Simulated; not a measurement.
Cartesian coordinates (Å):
```xyz
10

N     -1.4952    -0.7677     0.1859
C     -0.9121     0.3718     0.5910
Si     0.8335     0.7391     0.4914
N      1.5241    -0.2883    -0.7399
H     -0.9362    -1.4200    -0.3413
H     -2.3319    -1.1233     0.6144
H     -1.5497     1.0063     1.2046
H      0.9525     2.2064     0.2336
H      1.5133     0.0146    -1.7031
H      2.4018    -0.7389    -0.5366
```
Charge 0, spin multiplicity 1.

All values below come from frozen-core CCSD(T)/cc-pVTZ // PBE0-D4/def2-TZVP. The restricted HF reference is unstable towards unrestricted orbitals.

The HF energy is -439.21270 Ha and the MP2 correlation energy is -0.71780 Ha.

Estimate the CCSD correlation energy, the (T) correction, the total energy and the T1 diagnostic.


CCSD correlation energy: -0.75215 Ha
(T) correction: -0.03482 Ha
CCSD(T) total energy: -439.99967 Ha
T1 diagnostic: 0.020
